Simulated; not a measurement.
Question: Valence configurations of Bk II (all share [Rn]). Method: scalar-relativistic Kohn-Sham, LDA (Slater exchange, Perdew-Wang correlation), spin-polarised, spherical densities, finite nucleus; open shells are filled with parallel spins first (spin-orbit coupling, left out, can overturn this in heavy ions); Fermi nuclear charge, rms radius 5.82 fm (estimated from 0.836 A^(1/3) + 0.57 fm); computed with a radial shooting solver on a logarithmic mesh with Libxc functionals. Order these by energy: 5f7 6d1 7s2; 5f9 7s0.5 7p0.5; 5f9 7s1; 5f8 7s1 7p1; 5f8 7s2; 5f7 6d3; 5f8.5 6d0.5 7s1; 5f7 7s1 7p2; 5f9 6d1; 5f9 7p1.

Answer: From the lowest, in eV above it: 5f9 7s1 0.000; 5f8.5 6d0.5 7s1 0.992; 5f8 7s2 1.393; 5f9 7s0.5 7p0.5 2.208; 5f9 6d1 2.700; 5f9 7p1 4.426; 5f8 7s1 7p1 5.529; 5f7 6d1 7s2 6.929; 5f7 6d3 8.699; 5f7 7s1 7p2 16.081. NIST lists [Rn] 5f9 7s1 as the ground configuration; this level of theory agrees among the configurations tried. The energies are those of spherical high-spin densities, not of single terms.

Run times: 10 timed runs behind this took 0.32 to 0.36 s of wall time each (median 0.33 s), on one thread (processor not recorded).
